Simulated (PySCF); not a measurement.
# Electron correlation in Fm⁸⁸⁺ (fermium, charge +88)

[Ne] 3s2, closed-shell 1S. Computed with PySCF 2.14 in an uncontracted even-tempered set (16 s from 36 bohr⁻², ratio 2.5; 13 p from 46 bohr⁻², ratio 2.5; 4 d from 170 bohr⁻², ratio 2.7; 4 f from 250 bohr⁻², ratio 2.7), with the spin-free X2C one-electron Hamiltonian (Gaussian nucleus). Frozen: 1s2; 10 electrons correlated; the 18 highest virtual orbitals of each spin left out.

```json
{"level": "CCSD", "correlation energy (mhartree)": "-514.82"}
{"level": "(T)", "correlation energy (mhartree)": "-0.11"}
{"level": "CCSD(T)", "correlation energy (mhartree)": "-514.93"}
```

Diagnostics: T1 = 4.1e-05, D1 = 0.0001, largest double amplitude 0.014.

Is a single reference adequate?

Yes, within this model without spin-orbit coupling: T1 lies below 0.03 and no double amplitude reaches 0.07.

At this charge the one-electron X2C treatment keeps the bare 1/r₁₂, with no two-electron picture change or Breit term. The effect here is smaller than on the frozen 1s shell; and a scalar Hamiltonian misses the large spin-orbit splitting of the p shells, which matters for ns² → np² pairs.
